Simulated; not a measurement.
Consider the ligand exchange at the Si–F bond: `CBC[SiH2]F` + H₂S → `CBC[SiH2]S` + H–F.

Gas-phase electronic energies from the program, PBE0-D4/def2-TZVP geometries. CCSD(T)/CBS is the MP2 limit (def2-TZVPP, def2-QZVPP) plus CCSD(T) − MP2 in def2-TZVPP, frozen cores. This one scheme is used for every species. Functionals use def2-TZVPP. One conformer a species, not always the lowest.

Task: Is it downhill or uphill in electronic energy at CCSD(T)/CBS, and by how much? (Best estimate.)

Result: The calculation gave: Uphill: ΔE = +74.8 kJ/mol.

Task: What do these levels give: revPBE-D4, BLYP-D4, CAM-B3LYP-D4, ωB97M-V, BLYP, HF/def2-QZVPP? (Best estimate.)

Result: Computed: revPBE-D4 60.3, BLYP-D4 79.5, CAM-B3LYP-D4 89.4, ωB97M-V 79.8, BLYP 94.0, HF/def2-QZVPP 106.9 kJ/mol.

Largest T1 diagnostic among the species: 0.011.

The D4 term adds −11.7 kJ/mol with B3LYP and −6.5 kJ/mol with PBE0; it sums over pairs of atoms, weighted by their polarisabilities, and B3LYP, whose exchange is more repulsive, gets the larger term. At CCSD(T), def2-SVP lies +3.7 kJ/mol from the extrapolated value and def2-TZVPP +2.7 kJ/mol. Leaving LDA and LC-ωPBE aside and taking each functional with its dispersion term where it has one, the values spread over 29.1 kJ/mol, from revPBE-D4 to CAM-B3LYP-D4. LDA lies −3.9 kJ/mol from PBE without D4.

B3LYP here is the variant with VWN-RPA as its local correlation; programs differ in this.

Wall-clock times of runs on species here (2 to 14 atoms): revPBE-D4/def2-TZVPP single point (4 runs), 0.15 to 3.2 s each; B3LYP-D4/def2-TZVPP single point (4 runs), 0.25 to 8.5 s each; B97M-V/def2-TZVPP single point (4 runs), 0.45 to 15 s each; CCSD(T)/def2-TZVPP single point (4 runs), 0.25 s to 17 min each. They ran on 2 to 4 threads of Arm Neoverse V1 or Arm Neoverse V2 (where recorded). Some hosts were shared, so the times are rough. The program was a development build.
